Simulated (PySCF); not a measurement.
Changes within a family of molecules, several properties at once.

PySCF, PBE0/def2-SVPD, density fitting, gas phase; each molecule at its own PBE0-D3(BJ)/def2-SVP geometry, one conformer. Singlet excitations by full TDDFT with frozen cores, triplets by Tamm–Dancoff TDDFT and ionisation energies by ΔSCF, from the lowest of the holes tried. 

Torsions of the conformers computed, which needn't be the lowest (atom-mapped SMILES):
- `[CH2:1]=[CH:2][CH2:3][C:4]#[O+:5]`: C1–C2–C3–C4 98°
- `[O+:1]#[C:2][CH2:3][CH:4]([Cl:5])[Cl:6]`: C2–C3–C4–Cl5 62°
- `[O+:1]#[C:2][CH2:3][B:4]([F:5])[F:6]`: C2–C3–B4–F5 1°
- `[CH3:1][O:2][CH2:3][C:4]#[O+:5]`: C1–O2–C3–C4 88°
- `[O+:1]#[C:2][CH2:3][CH:4]([F:5])[F:6]`: C2–C3–C4–F5 47°

Reference: `[O+]#CCF`, with HOMO energy -17.49 eV, LUMO energy -9.52 eV, lowest singlet excitation 6.23 eV, lowest triplet excitation 5.97 eV, mean polarisability 23.0 au and vertical ionisation energy 20.48 eV.

Changes against it:

| molecule | Δ HOMO energy (eV) | Δ LUMO energy (eV) | Δ lowest singlet excitation (eV) | Δ lowest triplet excitation (eV) | Δ mean polarisability (au) | Δ vertical ionisation energy (eV) |
| --- | --- | --- | --- | --- | --- | --- |
| [O+]#CCB(F)F | +0.42 | +1.25 | +0.91 | +0.82 | +10.9 | -0.94 |
| COCC#[O+] | +3.26 | +1.06 | -1.73 | -2.13 | +16.7 | -3.87 |
| [O+]#CCC(F)F | +1.67 | +0.90 | -0.18 | -0.47 | +13.3 | -2.09 |

Rows whose labels were lost:

```
row  Δ HOMO energy (eV)  Δ LUMO energy (eV)  Δ lowest singlet excitation (eV)  Δ lowest triplet excitation (eV)  Δ mean polarisability (au)  Δ vertical ionisation energy (eV)
  P               +3.74               +1.22                             -1.95                             -1.71                       +36.2                              -4.41
  Q               +4.10               +1.62                             -1.93                             -2.35                       +23.2                              -4.75
```

Question: Which row belongs to which of `C=CCC#[O+]` and `[O+]#CCC(Cl)Cl`?

Answer: P = `[O+]#CCC(Cl)Cl` and Q = `C=CCC#[O+]`. P and Q are told apart most clearly by the mean polarisability (+36.2 against +23.2 au).

Time and hardware: 6 timed runs behind this (TDDFT PBE0/def2-SVPD; inputs of 6 to 10 atoms) needed 18 s to 2 min of wall time each (median 58 s), on one thread (processor not recorded).
